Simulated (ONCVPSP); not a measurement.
## Building the ONCV potential for lithium (Li) (LDA (Perdew-Wang 92), non-relativistic).

ONCVPSP 4.0.1 was run on this input:

```
# ATOM AND REFERENCE CONFIGURATION
# atsym  z   nc   nv     iexc    psfile
  Li 3.00    1    1  -001012      upf
#
#   n    l    f
    1    0    2.00
    2    0    1.00
#
# PSEUDOPOTENTIAL AND OPTIMIZATION
# lmax
    2
#
#   l,   rc,      ep,       ncon, nbas, qcut
    0    3.20    0.00    4    9    2.30
    1    3.25    0.16    4    8    2.50
    2    2.45    0.42    4    8    4.40
#
# LOCAL POTENTIAL
# lloc, lpopt,  rc(5),   dvloc0
    4    4    2.15    4.00
#
# VANDERBILT-KLEINMAN-BYLANDER PROJECTORs
# l, nproj, debl
    0    2    2.40
    1    2    3.20
    2    2    1.90
#
# MODEL CORE CHARGE
# icmod, fcfact, rcfact
    3    1.75    1.55
#
# LOG DERIVATIVE ANALYSIS
# epsh1, epsh2, depsh
   -2.00    5.00    0.02
#
# OUTPUT GRID
# rlmax, drl
    6.00    0.01
#
# TEST CONFIGURATIONS
# ncnf
    2
# nvcnf
#   n    l    f
    1
    2    0    0.50
#
    2
    2    0    0.00
    2    1    1.00
#
```

Command:

```bash
oncvpspnr.x < Li.dat > Li.out
```

Output (shortened: citation, most of the input echo, consistency checks and plot data are left out):

```
ONCVPSP  (Optimized Norm-Conservinng Vanderbilt PSeudopotential)
scalar-relativistic version 4.0.1

#   n    l    f        energy (Ha)
    1    0    2.00    -1.8782158E+00
    2    0    1.00    -1.0560011E-01

Reference configufation results
  iterations    22
  all-electron total energy (Ha)   -7.33460950D+00

Begin loop to  construct optimized pseudo wave functions
and semi-local pseudopoentials for all angular momenta

   Wellstate for l =  0  n =  5
     eigenvalue =   2.2944
     asymptotic potential =   2.7944
     half-point radius =  5.2965

Calculating optimized projector #   1

 for l=   0

    Fraction of norm inside rc  0.378152
    Optimizing pswf for qcut=   2.30 a_B^-1,  ecut=   2.65 Ha
    Residual kinetic energy error=  6.19D-05 Ha

    Energy error per electron        Cutoff
         Ha          eV             Ha
         0.01000     0.27211        0.27
         0.00100     0.02721        1.46
         0.00010     0.00272        2.58
         0.00001     0.00027       13.08

Calculating optimized projector #   2

 for l=   0

    Fraction of norm inside rc  0.247569
    Optimizing pswf for qcut=   2.30 a_B^-1,  ecut=   2.65 Ha
    Residual kinetic energy error=  7.11D-02 Ha

    Energy error per electron        Cutoff
         Ha          eV             Ha
         0.01000     0.27211        7.56
         0.00100     0.02721       27.90
         0.00010     0.00272       31.88
         0.00001     0.00027       43.97

WARNING wellstate: moderately localized bound state found for n= 2 l=  1
WARNING scattering state with energy  0.05000000
WARNING will be used for the first projector

   Wellstate for l =  1  n =  3
     eigenvalue =   0.0500
     asymptotic potential =   0.5500
     half-point radius = 23.8044

   Wellstate for l =  1  n =  6
     eigenvalue =   3.2500
     asymptotic potential =   3.7500
     half-point radius =  5.3282

Calculating optimized projector #   1

 for l=   1

    Fraction of norm inside rc  0.143974
    Optimizing pswf for qcut=   2.49 a_B^-1,  ecut=   3.11 Ha
    Residual kinetic energy error=  1.03D-04 Ha

    Energy error per electron        Cutoff
         Ha          eV             Ha
         0.01000     0.27211        0.87
         0.00100     0.02721        2.00
         0.00010     0.00272        3.16
         0.00001     0.00027       15.49

Calculating optimized projector #   2

 for l=   1

    Fraction of norm inside rc  0.238632
    Optimizing pswf for qcut=   2.49 a_B^-1,  ecut=   3.11 Ha
    Residual kinetic energy error=  1.09D-01 Ha

    Energy error per electron        Cutoff
         Ha          eV             Ha
         0.01000     0.27211       21.94
         0.00100     0.02721       26.65
         0.00010     0.00272       35.50
         0.00001     0.00027       57.38

   Wellstate for l =  2  n =  3
     eigenvalue =   0.4200
     asymptotic potential =   0.9200
     half-point radius =  4.4741

   Wellstate for l =  2  n =  5
     eigenvalue =   2.3200
     asymptotic potential =   2.8200
     half-point radius =  4.5587

Calculating optimized projector #   1

 for l=   2

    Fraction of norm inside rc  0.170498
    Optimizing pswf for qcut=   4.39 a_B^-1,  ecut=   9.65 Ha
    Residual kinetic energy error=  4.93D-07 Ha

    Energy error per electron        Cutoff
         Ha          eV             Ha
         0.01000     0.27211        1.47
         0.00100     0.02721        2.54
         0.00010     0.00272        5.48
         0.00001     0.00027        7.01

Calculating optimized projector #   2

 for l=   2

    Fraction of norm inside rc  0.206779
    Optimizing pswf for qcut=   4.39 a_B^-1,  ecut=   9.65 Ha
    Residual kinetic energy error=  2.83D-04 Ha

    Energy error per electron        Cutoff
         Ha          eV             Ha
         0.01000     0.27211        4.77
         0.00100     0.02721        8.18
         0.00010     0.00272       11.22
         0.00001     0.00027       30.91

Construct Vanderbilt / Kleinmman-Bylander projectors

B matrix Hermiticity error, ll=   0
   1   2   -5.2266E-08

  Orthonormal projector coefficients  1.1718E+01 -2.0707E+00

B matrix Hermiticity error, ll=   1
   1   2   -1.0278E-07

  Orthonormal projector coefficients  3.0202E+00 -1.9023E+00

B matrix Hermiticity error, ll=   2
   1   2   -7.3291E-09

  Orthonormal projector coefficients -3.3205E+00 -8.5924E-01

Model core correction analysis
  based on d2Exc/dn_idn_j

d2excae - all-electron derivatives

   -5.063601D-02

d2excps - pseudofunction derivatives with no core correction

   -5.398380D-02

rms 2nd derivative error    3.347798E-03

rmatch, rhocmatch    1.6280    0.0398

Teter function model core charge with specified parameters

d2excps - pseudofunction derivatives with core correction

   -5.139938D-02

rms 2nd derivative error    7.633754E-04

Pseudoatom total energy   -0.192523

Diagnostic tests using Vanderbilt-Kleinman-Bylander pseudopotentials
  1 or more projectors used as specified by nproj input data

   l    rcore       rmatch      e in        delta e   norm test  slope test

   0   3.2006216   3.2977994  -0.1056001   0.0000000   1.0000000   1.0000003
   0   3.2006216   3.2977994   2.2943999  -0.0000005   0.9999999   0.9999999

   1   3.2585792   3.3575167   0.0500000  -0.0000000   1.0000000   1.0000000
run_diag: lschvkbbe ERROR   2   4   1  60  3.25000000E+00  3.62499999E+00
   1   3.2585792   3.3575167   3.2500000   0.3750000  25.7455691   0.9709842

   2   2.4599325   2.5346213   0.4200000  -0.0000000   1.0000000   1.0000000
   2   2.4599325   2.5346213   2.3200000   0.0000000   1.0000000   1.0000000

 Testing for bound ghosts
   n   l    E NL Schr. Eq   E Basis Diag.   E Cutoff

   1   0       -0.105600       -0.103187     33.88

   2   1       -0.039898       -0.032278     28.44

 Testing for highly-localized positive-energy ghosts
       l    <radius>/rc     E Basis Diag.   E Cutoff

       0        0.468462       16.888357     33.88  WARNING - GHOST(+)

Test configuration 0

   n   l     f        eae           eps        diff
   1   0  2.0000   -1.87821576
   2   0  1.0000   -0.10560011   -0.10560010    2.97D-09

    Total energies and differences
      AE_ref= -7.33460950D+00  AE_tst= -7.33460950D+00  dif=  0.00D+00
      PS_ref= -1.92522975D-01  PS_tst= -1.92522975D-01  dif= -1.17D-15
      PSP excitation error=  1.17D-15

Test configuration 1

   n   l     f        eae           eps        diff
   1   0  2.0000   -2.02082837
   2   0  0.5000   -0.19543537   -0.19532596    1.09D-04

    Total energies and differences
      AE_ref= -7.33460950D+00  AE_tst= -7.25953942D+00  dif=  7.51D-02
      PS_ref= -1.92522975D-01  PS_tst= -1.17477216D-01  dif=  7.50D-02
      PSP excitation error=  2.43D-05

Test configuration 2

   n   l     f        eae           eps        diff
   1   0  2.0000   -1.93123777
   2   1  1.0000   -0.05812175   -0.05673050    1.39D-03

    Total energies and differences
      AE_ref= -7.33460950D+00  AE_tst= -7.27021273D+00  dif=  6.44D-02
      PS_ref= -1.92522975D-01  PS_tst= -1.26797527D-01  dif=  6.57D-02
      PSP excitation error= -1.33D-03
```

oncvpspnr.x prints “scalar-relativistic version” in its banner although the run is non-relativistic.

The run took about 3.5 s on one core of a shared server CPU.
